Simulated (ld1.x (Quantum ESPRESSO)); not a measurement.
# Building the PAW potential for uranium (PBE, scalar-relativistic).

| Quantity | Value |
| --- | --- |
| Element | uranium |
| Generator | ld1.x (Quantum ESPRESSO) 7.5 |
| Type | PAW |
| Functional | PBE |
| Relativity | scalar-relativistic |
| Frozen core | [Xe] 4f14 5d10 |
| Valence charge | 14 |
| Reference configuration | 5f3 6s2 6p6 6d1 7s1.75 7p0.25 |
| Partial waves | 6s (bound): rcut 1.85, rcutus 2.05 bohr; 7s (bound): rcut 1.85, rcutus 2.05 bohr; 6p (bound): rcut 2.50, rcutus 3.10 bohr; 7p (bound): rcut 2.50, rcutus 3.10 bohr; 6d (bound): rcut 2.35, rcutus 2.80 bohr; 6d channel at 1.35 Ry: rcut 2.35, rcutus 2.80 bohr; 5f (bound): rcut 1.40, rcutus 1.60 bohr; 5f channel at 0.2 Ry: rcut 1.40, rcutus 1.60 bohr |
| Local potential | all-electron potential smoothed inside 1.60 bohr (lloc = -1) |
| Core correction | Bessel-smoothed model core, default radius (core density twice the valence density) |
| Augmentation charge | BESSEL, radius 1.05 bohr |

All-electron outer shells of the reference configuration (PBE, scalar-relativistic, ld1.x):

```json
{"shell": "5p", "level (eV)": "-207.58", "outermost node (bohr)": "0.41", "outermost maximum (bohr)": "0.71"}
{"shell": "5d", "level (eV)": "-99.34", "outermost node (bohr)": "0.43", "outermost maximum (bohr)": "0.80"}
{"shell": "6s", "level (eV)": "-48.23", "outermost node (bohr)": "0.78", "outermost maximum (bohr)": "1.35"}
{"shell": "6p", "level (eV)": "-23.60", "outermost node (bohr)": "0.89", "outermost maximum (bohr)": "1.61"}
{"shell": "7s", "level (eV)": "-4.46", "outermost node (bohr)": "1.75", "outermost maximum (bohr)": "3.46"}
{"shell": "5f", "level (eV)": "-3.70", "outermost node (bohr)": "0.44", "outermost maximum (bohr)": "1.05"}
{"shell": "6d", "level (eV)": "-2.61", "outermost node (bohr)": "1.07", "outermost maximum (bohr)": "2.41"}
{"shell": "7p", "level (eV)": "-1.33", "outermost node (bohr)": "2.21", "outermost maximum (bohr)": "4.97"}
```

(1) Does the potential have ghost states?

(2) Is the overlap operator S = 1 + Σ q|β⟩⟨β| positive definite (Bessel basis up to 400 Ry)?

Results:

(1) Ghost state, extra bound levels that the all-electron valence spectrum of the same l lacks: s at -38.7 eV (p, d not tested). A true bound ghost makes a file unfit for plane-wave use. The logarithmic derivative shows an extra or strongly shifted pseudo pole above the reference energy (p near 0.81 Ry).

(2) No: its lowest eigenvalue is -0.320, in the p channel, so the generalised eigenproblem breaks down once the basis is large enough.

Its largest configuration-test error is +0.4 meV (5f3 6s2 6p6 6d1 7s2 7p0). Test run stopped at test 2 of 7 (negative rho).

Its overlap operator is not positive definite in a basis up to 400 Ry (lowest eigenvalue p -0.32, d -0.03), so the file is unfit for use: the generalised eigenproblem breaks down once the basis is large enough, and its test numbers describe a broken file.

Time and hardware: the calculation behind this took 2.1 s on one thread (processor not recorded).
